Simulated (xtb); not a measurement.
HS, charge -1, singlet, at a GFN2-xTB geometry (a state made from the parent by changing its charge); GFN0-xTB (xtb 6.7.1).

Here is a job for xtb.
```
$ xtb mol.xyz --gfn 0 --chrg -1 --ohess --json

# file mol.xyz
2

S     -0.00000000    -0.00000000    -0.07864229
H      0.00000000     0.00000000     1.25827659
```

The log (banner, timings and long lists left out):

```
   ID    Z sym.   atoms
    1   16 S      1
    2    1 H      2

           -------------------------------------------------
          |                Calculation Setup                |
           -------------------------------------------------

           -------------------------------------------------
          |                 G F N 0 - x T B                 |
           -------------------------------------------------

          ...................................................
          :                      SETUP                      :
          :.................................................:
          :  # basis functions                  12          :
          :  # atomic orbitals                  11          :
          :  # shells                            5          :
          :  # electrons                         8          :
          :  electronic temp.          300.0000000     K    :
          :  accuracy                    1.0000000          :
          :  -> integral cutoff          0.2500000E+02      :
          :  -> integral neglect         0.1000000E-07      :
          ...................................................

         :::::::::::::::::::::::::::::::::::::::::::::::::::::
         ::                     SUMMARY                     ::
         :::::::::::::::::::::::::::::::::::::::::::::::::::::
         :: total energy              -5.252499991833 Eh    ::
         :: gradient norm              0.002210415192 Eh/a0 ::
         :: HOMO-LUMO gap              6.719236975597 eV    ::
         ::.................................................::
         :: H0 energy                 -4.209550789324 Eh    ::
         :: repulsion energy           0.010202882986 Eh    ::
         :: electrostat energy        -1.053026005951 Eh    ::
         :: -> Gsolv                   0.000000000000 Eh    ::
         ::    -> Gsasa                0.000000000000 Eh    ::
         ::    -> Gshift               0.000000000000 Eh    ::
         :: dispersion energy         -0.000126079544 Eh    ::
         :: short-range corr.          0.000000000000 Eh    ::
         :: add. restraining           0.000000000000 Eh    ::
         :: total charge              -1.000000000000 e     ::
         :::::::::::::::::::::::::::::::::::::::::::::::::::::

      -----------------------------------------------------------
     |                   =====================                   |
     |                        A N C O P T                        |
     |                   =====================                   |
     |               Approximate Normal Coordinate               |
     |                Rational Function Optimizer                |
      -----------------------------------------------------------
      -----------------------------------------------------------
     |                   =====================                   |
     |                        A N C O P T                        |
     |                   =====================                   |
     |               Approximate Normal Coordinate               |
     |                Rational Function Optimizer                |
      -----------------------------------------------------------

          ...................................................
          :                      SETUP                      :
          :.................................................:
          :   optimization level            normal          :
          :   max. optcycles                   200          :
          :   ANC micro-cycles                  20          :
          :   degrees of freedom                 1          :
          :.................................................:
          :   RF solver                   davidson          :
          :   write xtbopt.log                true          :
          :   linear (good luck)              true          :
          :   energy convergence         0.5000000E-05 Eh   :
[...]
 * total energy  :    -5.2525000 Eh     change        0.0000000E+00 Eh
 * total energy  :    -5.2525047 Eh     change       -0.4679714E-05 Eh
 * total energy  :    -5.2525062 Eh     change       -0.1563473E-05 Eh
   *** GEOMETRY OPTIMIZATION CONVERGED AFTER 3 ITERATIONS ***
         :: total energy              -5.252506235020 Eh    ::
[...]
          |               Frequency Printout                |
           -------------------------------------------------
 vibrational frequencies (cm⁻¹)
eigval :        0.00     0.00     0.00     0.00     0.00  2184.77
 reduced masses (amu)
   1: 31.12   2: 31.12   3: 31.12   4:  1.95   5:  1.95   6:  1.95
 IR intensities (km·mol⁻¹)
   1: 29.48   2: 29.48   3: 29.48   4:  6.30   5:  6.30   6:212.17
 Raman intensities (Ä⁴*amu⁻¹)
   1:  0.00   2:  0.00   3:  0.00   4:  0.00   5:  0.00   6:  0.00
Molecule has the following symmetry elements: (Cinf) (sigma)
It seems to be the Cinfv point group
 output can be read by thermo (or use thermo option).
 writing <g98.out> molden fake output.
 recommended (thermochemical) frequency scaling factor: 1.0
           -------------------------------------------------
          |             Thermodynamic Functions             |
           -------------------------------------------------

cin symmetry found (for desy threshold:  0.10E+00) used in thermo

          ...................................................
          :                      SETUP                      :
          :.................................................:
          :  # frequencies                           1      :
          :  # imaginary freq.                       0      :
          :  linear?                              true      :
          :  only rotor calc.                    false      :
          :  symmetry                              cin      :
          :  rotational number                       1      :
          :  scaling factor                  1.0000000      :
          :  rotor cutoff                   50.0000000 cm⁻¹ :
          :  imag. cutoff                  -20.0000000 cm⁻¹ :
          :.................................................:

    mode    ω/cm⁻¹     T·S(HO)/kcal·mol⁻¹    T·S(FR)/kcal·mol⁻¹   T·S(vib)
   ------------------------------------------------------------------------
   ------------------------------------------------------------------------

   temp. (K)  partition function   enthalpy   heat capacity  entropy
                                   cal/mol     cal/K/mol   cal/K/mol   J/K/mol
 298.15  VIB   1.00                    0.165      0.006      0.001
         ROT   21.7                  592.502      1.987      8.099
         INT   21.7                  592.666      1.993      8.099
         TR   0.184E+27             1481.254      4.968     36.403
         TOT                        2073.9203     6.9612    44.5026   186.1987

       T/K    H(0)-H(T)+PV         H(T)/Eh          T*S/Eh         G(T)/Eh
   ------------------------------------------------------------------------
    298.15    0.330500E-02    0.828227E-02    0.211446E-01   -0.128623E-01
   ------------------------------------------------------------------------

         :::::::::::::::::::::::::::::::::::::::::::::::::::::
         ::                  THERMODYNAMIC                  ::
         :::::::::::::::::::::::::::::::::::::::::::::::::::::
         :: total free energy          -5.265368570083 Eh   ::
         ::.................................................::
         :: total energy               -5.252506235020 Eh   ::
         :: zero point energy           0.004977267525 Eh   ::
         :: G(RRHO) w/o ZPVE           -0.017839602587 Eh   ::
         :: G(RRHO) contrib.           -0.012862335063 Eh   ::
         :::::::::::::::::::::::::::::::::::::::::::::::::::::

optimized geometry written to: xtbopt.xyz

           -------------------------------------------------
          | TOTAL ENERGY               -5.252506235020 Eh   |
          | TOTAL ENTHALPY             -5.244223965175 Eh   |
          | TOTAL FREE ENERGY          -5.265368570083 Eh   |
          | GRADIENT NORM               0.000560931817 Eh/α |
          | HOMO-LUMO GAP               6.683039551514 eV   |
           -------------------------------------------------

normal termination of xtb
```
